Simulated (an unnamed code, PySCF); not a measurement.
Ga2(mu-F)2(H)4 (F2Ga2H4), SMILES [GaH2][F].[GaH2][F] (of the two monomers; the molecule is their bridged dimer), neutral, multiplicity 1. Atoms are numbered in the order given.

```xyz
8

Ga     0.0000     1.5097    -0.0010
Ga     0.0000    -1.5097    -0.0010
F     -1.2413     0.0000     0.0021
H      0.0000     2.1067     1.4361
H      0.0000     2.0997    -1.4410
F      1.2413     0.0000     0.0021
H      0.0000    -2.1067     1.4361
H      0.0000    -2.0997    -1.4410
```

Geometry: B3LYP-D3(BJ)/def2-SVP. The isomer is the one that the SMILES or the coordinates give; other isomers of the formula were not compared.

Two levels are set side by side: PBE-D3(BJ)/def2-SVP (unnamed code) and B3LYP-D3(BJ)/def2-SVP (unnamed code). Each level has its own optimised geometry; the coordinates shown are those of the second. Frequencies come from the Hessian of PySCF at each geometry. Differences are taken from unrounded values.

```json
[
 {"quantity": "mean bond length (Å)", "B3LYP-D3(BJ)": "1.755", "PBE-D3(BJ)": "1.766", "PBE-D3(BJ) minus B3LYP-D3(BJ)": "0.011"},
 {"quantity": "bond Ga1–F3 (Å)", "B3LYP-D3(BJ)": "1.954", "PBE-D3(BJ)": "1.967", "PBE-D3(BJ) minus B3LYP-D3(BJ)": "0.012"},
 {"quantity": "bond Ga1–F6 (Å)", "B3LYP-D3(BJ)": "1.954", "PBE-D3(BJ)": "1.967", "PBE-D3(BJ) minus B3LYP-D3(BJ)": "0.012"},
 {"quantity": "bond Ga2–F3 (Å)", "B3LYP-D3(BJ)": "1.954", "PBE-D3(BJ)": "1.967", "PBE-D3(BJ) minus B3LYP-D3(BJ)": "0.012"},
 {"quantity": "bond Ga2–F6 (Å)", "B3LYP-D3(BJ)": "1.954", "PBE-D3(BJ)": "1.967", "PBE-D3(BJ) minus B3LYP-D3(BJ)": "0.012"},
 {"quantity": "bond Ga1–H4 (Å)", "B3LYP-D3(BJ)": "1.556", "PBE-D3(BJ)": "1.565", "PBE-D3(BJ) minus B3LYP-D3(BJ)": "0.009"},
 {"quantity": "bond Ga1–H5 (Å)", "B3LYP-D3(BJ)": "1.556", "PBE-D3(BJ)": "1.565", "PBE-D3(BJ) minus B3LYP-D3(BJ)": "0.009"},
 {"quantity": "bond Ga2–H7 (Å)", "B3LYP-D3(BJ)": "1.556", "PBE-D3(BJ)": "1.565", "PBE-D3(BJ) minus B3LYP-D3(BJ)": "0.009"},
 {"quantity": "bond Ga2–H8 (Å)", "B3LYP-D3(BJ)": "1.556", "PBE-D3(BJ)": "1.565", "PBE-D3(BJ) minus B3LYP-D3(BJ)": "0.009"},
 {"quantity": "highest harmonic wavenumber (cm⁻¹)", "B3LYP-D3(BJ)": "2029", "PBE-D3(BJ)": "1984", "PBE-D3(BJ) minus B3LYP-D3(BJ)": "-45"},
 {"quantity": "mean harmonic wavenumber (cm⁻¹)", "B3LYP-D3(BJ)": "819", "PBE-D3(BJ)": "795", "PBE-D3(BJ) minus B3LYP-D3(BJ)": "-24"},
 {"quantity": "zero-point energy (kcal/mol)", "B3LYP-D3(BJ)": "21.07", "PBE-D3(BJ)": "20.47", "PBE-D3(BJ) minus B3LYP-D3(BJ)": "-0.61"}
]
```

GGA bonds tend to be longer and softer than those of functionals with exact exchange. Differences between two approximate levels are no errors against the true value.
